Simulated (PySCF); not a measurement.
The aim was a calculation of the 1-propynyl radical (CH₃–C≡C•, C₃H₃), doublet, at a GFN2-xTB geometry with PBE0/6-311G** run with PySCF, allowing for spin polarisation of the paired electrons.

PySCF was given this input:
```python
from pyscf import gto, scf, dft

mol = gto.M(
    atom='''
C     0.001759   -0.000791    0.334463
C     0.008043   -0.003618    1.529031
C    -0.005905    0.002656   -1.122681
H     0.039968    1.030221   -1.479448
H     0.857477   -0.551204   -1.487490
H    -0.920825   -0.468500   -1.477940
''',
    basis='6-311g**',
    charge=0,
    spin=1,
    verbose=4,
)

mf = dft.RKS(mol)
mf.xc = 'pbe0'
mf.kernel()
```

Output, abridged:

```
PySCF version 2.14.0

[INPUT] verbose = 4
[INPUT] num. atoms = 6
[INPUT] num. electrons = 21
[INPUT] charge = 0
[INPUT] spin (= nelec alpha-beta = 2S) = 1
[INPUT] symmetry False subgroup None
[INPUT] Mole.unit = angstrom
[INPUT] Symbol           X                Y                Z      unit          X                Y                Z       unit  Magmom
[INPUT]  1 C      0.001759000000  -0.000791000000   0.334463000000 AA    0.003324028253  -0.001494773365   0.632043468800 Bohr   0.0
[INPUT]  2 C      0.008043000000  -0.003618000000   1.529031000000 AA    0.015199067220  -0.006837029119   2.889449825970 Bohr   0.0
[INPUT]  3 C     -0.005905000000   0.002656000000  -1.122681000000 AA   -0.011158832766   0.005019112587  -2.121559615253 Bohr   0.0
[INPUT]  4 H      0.039968000000   1.030221000000  -1.479448000000 AA    0.075528573747   1.946835537776  -2.795751535536 Bohr   0.0
[INPUT]  5 H      0.857477000000  -0.551204000000  -1.487490000000 AA    1.620396688114  -1.041624598765  -2.810948713029 Bohr   0.0
[INPUT]  6 H     -0.920825000000  -0.468500000000  -1.477940000000 AA   -1.740107058653  -0.885336689359  -2.792901828540 Bohr   0.0

nuclear repulsion = 53.4043267377129
number of shells = 36
number of NR pGTOs = 117
number of NR cGTOs = 72
basis = 6-311g**
ecp = {}

******** <class 'pyscf.dft.roks.ROKS'> ********
method = ROKS
initial guess = minao
damping factor = 0
level_shift factor = 0
DIIS = <class 'pyscf.scf.diis.CDIIS'>
diis_start_cycle = 1
diis_space = 8
diis_damp = 0
SCF conv_tol = 1e-09
SCF conv_tol_grad = None
SCF max_cycles = 50
direct_scf = True
direct_scf_tol = 1e-13
num. doubly occ = 10  num. singly occ = 1
XC library pyscf.dft.libxc version 7.1.2
    S. Lehtola, C. Steigemann, M. J. T. Oliveira, and M. A. L. Marques,  SoftwareX 7, 1–5 (2018)
XC functionals = pbe0
    C. Adamo and V. Barone,  J. Chem. Phys. 110, 6158 (1999)
    M. Ernzerhof and G. E. Scuseria,  J. Chem. Phys. 110, 5029 (1999)
radial grids:
    Treutler-Ahlrichs [JCP 102, 346 (1995); DOI:10.1063/1.469408] (M4) radial grids

becke partition: Becke, JCP 88, 2547 (1988); DOI:10.1063/1.454033
pruning grids: <function nwchem_prune>
grids dens level: 3
symmetrized grids: False
atomic radii adjust function: <function treutler_atomic_radii_adjust>
small_rho_cutoff = 0
Set gradient conv threshold to 3.16228e-05
tot grids = 71784
init E= -116.096673164205
  HOMO = -0.319966692442221  LUMO = 0.00129591596613822  gap/eV = 8.74200
cycle= 1 E= -115.765860893377  delta_E= 0.331  |g|= 0.261  |ddm|=  1.4
  HOMO = -0.197700495450754  LUMO = 0.0289994983644064  gap/eV = 6.16882
cycle= 2 E= -115.627816219851  delta_E= 0.138  |g|= 0.744  |ddm|= 0.923
  HOMO = -0.242658431581895  LUMO = 0.0466250621581417  gap/eV = 7.87180
cycle= 3 E= -115.783253223408  delta_E= -0.155  |g|= 0.182  |ddm|= 0.861
  HOMO = -0.274851231287087  LUMO = 0.0443377658320605  gap/eV = 8.68558
cycle= 4 E= -115.79151955939  delta_E= -0.00827  |g|= 0.0665  |ddm|= 0.119
  HOMO = -0.269344170403033  LUMO = 0.0426286241497119  gap/eV = 8.48921
cycle= 5 E= -115.792826232265  delta_E= -0.00131  |g|= 0.0267  |ddm|= 0.0685
  HOMO = -0.270300556097738  LUMO = 0.042531894714834  gap/eV = 8.51260
cycle= 6 E= -115.793038561093  delta_E= -0.000212  |g|= 0.00764  |ddm|= 0.0381
  HOMO = -0.26952979924907  LUMO = 0.041923587138409  gap/eV = 8.47508
cycle= 7 E= -115.793069726315  delta_E= -3.12e-05  |g|= 0.00297  |ddm|= 0.0147
  HOMO = -0.269498422206708  LUMO = 0.0419247004602526  gap/eV = 8.47425
cycle= 8 E= -115.793112086219  delta_E= -4.24e-05  |g|= 0.00463  |ddm|= 0.023
  HOMO = -0.269529401155873  LUMO = 0.0418292995097561  gap/eV = 8.47250
cycle= 9 E= -115.793047158201  delta_E= 6.49e-05  |g|= 0.00101  |ddm|= 0.053
  HOMO = -0.269529738296859  LUMO = 0.041903350100536  gap/eV = 8.47453
cycle= 10 E= -115.793047331071  delta_E= -1.73e-07  |g|= 0.000429  |ddm|= 0.00157
  HOMO = -0.269536709364225  LUMO = 0.0419130020267295  gap/eV = 8.47498
cycle= 11 E= -115.793047318174  delta_E= 1.29e-08  |g|= 6.22e-05  |ddm|= 0.00241
  HOMO = -0.269537255471939  LUMO = 0.041914146015674  gap/eV = 8.47502
cycle= 12 E= -115.793047317248  delta_E= 9.26e-10  |g|= 4.73e-05  |ddm|= 0.000781
  HOMO = -0.269538286036237  LUMO = 0.0419127835423892  gap/eV = 8.47502
cycle= 13 E= -115.793047315651  delta_E= 1.6e-09  |g|= 6.26e-06  |ddm|= 0.000362
  HOMO = -0.269538390438555  LUMO = 0.0419127586532329  gap/eV = 8.47502
cycle= 14 E= -115.79304731578  delta_E= -1.29e-10  |g|= 4.06e-06  |ddm|= 6.53e-05
  HOMO = -0.269538283562085  LUMO = 0.0419125379216095  gap/eV = 8.47501
Extra cycle  E= -115.793047315926  delta_E= -1.46e-10  |g|= 5.28e-06  |ddm|= 3.26e-05
converged SCF energy = -115.793047315926
```

Problem. Why isn't this the intended calculation, and what should change?

Solution. A restricted method was typed for an open shell. The run ends without an error, but with the result of another method (restricted open-shell): -115.79305 Eh against -115.79419 Eh for the correct input (0.72 kcal/mol). From the default guess, both runs settle on the state with the unpaired electron in a π orbital (split π levels, dipole 4.4 D), not on the σ radical (²A₁) that is the ground state, so both energies are those of the π state; the σ state needs its occupation set as well. Mend for the method: use the unrestricted one.
```diff
-mf = dft.RKS(mol)
+mf = dft.UKS(mol)
 mf.xc = 'pbe0'
```
